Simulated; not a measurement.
Mg3+, 9 electrons, occupied as [He] 2s2 2p5.

All-electron calculation, non-relativistic Kohn-Sham, SCAN, spin-unpolarised, spherical densities, point nucleus; meta-GGA in the generalised Kohn-Sham scheme. Program: a radial shooting solver on a logarithmic mesh with Libxc functionals.

Energy parts (hartree):
| part | energy |
|---|---|
| total | -196.21693 |
| kinetic | 195.92837 |
| electron-nucleus | -453.84041 |
| Hartree | 76.76584 |
| exchange-correlation | -15.07073 |

Orbitals (lengths in bohr, moments of r in powers of bohr; <r^-3> diverges for s and p1/2):
orbital,occ.,eigenvalue (hartree),<r^-3>,<1/r>
1s,2,-48.65275,-,11.59
2s,2,-4.84303,-,2.175
2p,5,-3.58290,28.27,2.058

The highest occupied level is 2p at -97.496 eV. Summed over all electrons, <r^2> = 3.696 bohr^2, which gives a Langevin (diamagnetic) susceptibility term of -2.93 x 10^-6 cm^3/mol. The density falls to 0.001 e/bohr^3 at r = 2.02 bohr.

Cost: the run behind this needed 0.06 s (wall time) on one thread of Arm Neoverse N1. The host was shared with other jobs, which can slow a run.
